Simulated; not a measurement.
Single points on SiHMe2Cl (C₂H₇ClSi).

```yaml
crystal:
  periodic: [false, false, false]
  atoms:
    - {symbol: Si, position_ang: [-0.264204, -0.449531, 0.449352]}
    - {symbol: H, position_ang: [-0.298186, -0.513051, 1.939969]}
    - {symbol: C, position_ang: [1.495263, -0.513069, -0.173369]}
    - {symbol: H, position_ang: [1.998618, -1.436448, 0.152713]}
    - {symbol: H, position_ang: [2.071350, 0.345767, 0.209963]}
    - {symbol: H, position_ang: [1.520100, -0.480632, -1.274370]}
    - {symbol: C, position_ang: [-1.173164, 1.060729, -0.167357]}
    - {symbol: H, position_ang: [-2.217899, 1.065567, 0.180133]}
    - {symbol: H, position_ang: [-1.178891, 1.088311, -1.268712]}
    - {symbol: H, position_ang: [-0.685580, 1.980122, 0.197909]}
    - {symbol: Cl, position_ang: [-1.267398, -2.147753, -0.246221]}
basis:
  gaussian: {orbitals: 6-31G}
hamiltonian: {xc: {name: B3LYP}, dispersion: d4}
scf: {omitted_lower_state_checks: [starts]}
output: {orbitals: {seedname: orbitals}}
```

The file start.molden holds the orbitals of an earlier run on this structure, at another level or in another basis.

```sh
$ dft run in.yaml --threads 4 --pin off --events-out ev --progress --plain --max-ram 3916MiB
```

It prints (some lines left out):

```
Functional definition: B3LYP
758 factors; integrals over basis functions are off by at most 2.0e-4 eV
mean field evaluation 1: about -22581.1296 eV, gradient 5.5e1 eV
mean field evaluation 2: about -22578.2785 eV, gradient 6.1e1 eV
mean field evaluation 4: about -22588.4835 eV, gradient 1.6e0 eV
mean field evaluation 8: about -22588.6349 eV, gradient 6.8e-2 eV
mean field evaluation 16: about -22588.6349 eV, gradient 2.8e-5 eV
mean field -22588.63494857 eV, -830.1170232332 hartree, gradient 2.8e-5 eV, S^2 0.000000; 0 other end points of the search recorded, 0 dependent functions left out
reference -22588.63517195 eV, -830.1170314424 hartree; 25, 25 occupied and 33, 33 virtual orbitals, 758 factors
Total energy: -22589.00686214 eV, -830.1306908048 hartree
Checks for a lower state left out: starts
```

Run time 0.6 s (4 threads of Arm Neoverse V2 on a shared host).

The first input with `gaussian: {orbitals: def2-TZVP, initial_orbitals: start.molden}`, `hamiltonian: {xc: r2scan, dispersion: d4}` (abridged; 2.4 s):

```
Functional definition: r2SCAN
mean field -22589.26096841 eV, -830.1400290381 hartree, gradient 1.1e-5 eV, S^2 0.000000
Total energy: -22589.31796322 eV, -830.1421235587 hartree
Checks for a lower state left out: starts
```

As the first input, with `gaussian: {orbitals: def2-TZVP, initial_orbitals: start.molden}`, `correlation: {method: mp2}` and without the key `hamiltonian` (abridged; 1.1 s):

```
Functional definition: HF
mean field -22541.27131838 eV, -828.3764419279 hartree, gradient 6.7e-6 eV, S^2 0.000000
12 core orbitals not correlated: weight in the atoms' cores, before any rotation towards them, 1.000 or more for the frozen orbitals, at most 0.000 for the correlated occupied ones
second order -17.65292962 eV of doubles, -0.00000000 eV of singles
Total energy: -22558.92424800 eV, -829.0251751259 hartree
Checks for a lower state left out: starts
```

The first input with `gaussian: {orbitals: def2-TZVPD, initial_orbitals: start.molden}`, `hamiltonian: {xc: pbe0, dispersion: d4}` (abridged; 2.4 s):

```
Functional definition: PBE0
mean field -22582.02607948 eV, -829.8741517738 hartree, gradient 1.4e-5 eV, S^2 0.000000
Total energy: -22582.22185177 eV, -829.8813462730 hartree
Checks for a lower state left out: starts
```

First input, but with `gaussian: {orbitals: def2-TZVPP, initial_orbitals: start.molden}`, `correlation: {method: ccsd_t}` and without the key `hamiltonian` (abridged; 3.5 min):

```
Functional definition: HF
mean field -22541.33893333 eV, -828.3789267315 hartree, gradient 6.9e-6 eV, S^2 0.000000
12 core orbitals not correlated: weight in the atoms' cores, before any rotation towards them, 1.000 or more for the frozen orbitals, at most 0.000 for the correlated occupied ones
second order -18.30710453 eV of doubles, -0.00000000 eV of singles
cycle   1  -19.34062890 eV  change    -1.0e0 eV  update   8.1e-2
cycle   2  -19.78756115 eV  change   -4.5e-1 eV  update   2.3e-2
cycle   3  -19.84508602 eV  change   -5.8e-2 eV  update   8.5e-3
cycle   4  -19.84155406 eV  change    3.5e-3 eV  update   2.0e-3
cycle   5  -19.84113379 eV  change    4.2e-4 eV  update   6.4e-4
cycle   6  -19.84112471 eV  change    9.1e-6 eV  update   1.7e-4
cycle   7  -19.84110128 eV  change    2.3e-5 eV  update   4.8e-5
cycle   8  -19.84110879 eV  change   -7.5e-6 eV  update   1.6e-5
perturbative correction -0.77012371 eV, -0.0283015244 hartree
Total energy: -22561.95016583 eV, -829.1363755551 hartree
Checks for a lower state left out: starts
```

First input, but with `gaussian: {orbitals: def2-TZVP, initial_orbitals: start.molden}`, `hamiltonian: {xc: pbe0, dispersion: d4}` (abridged; 1.6 s):

```
Functional definition: PBE0
mean field -22581.99500204 eV, -829.8730096992 hartree, gradient 2.6e-5 eV, S^2 0.000000
Total energy: -22582.19075834 eV, -829.8802036103 hartree
Checks for a lower state left out: starts
```

As the first input, with `hamiltonian: {xc: hf}` (abridged; 0.2 s):

```
Functional definition: HF
mean field -22535.95581494 eV, -828.1811007796 hartree, gradient 2.7e-5 eV, S^2 0.000000
Total energy: -22535.95581494 eV, -828.1811007796 hartree
Checks for a lower state left out: starts
```

Geometry: r2SCAN-D4/def2-SVP.

B3LYP takes the VWN-RPA correlation. Correlated methods freeze 12 core orbitals.
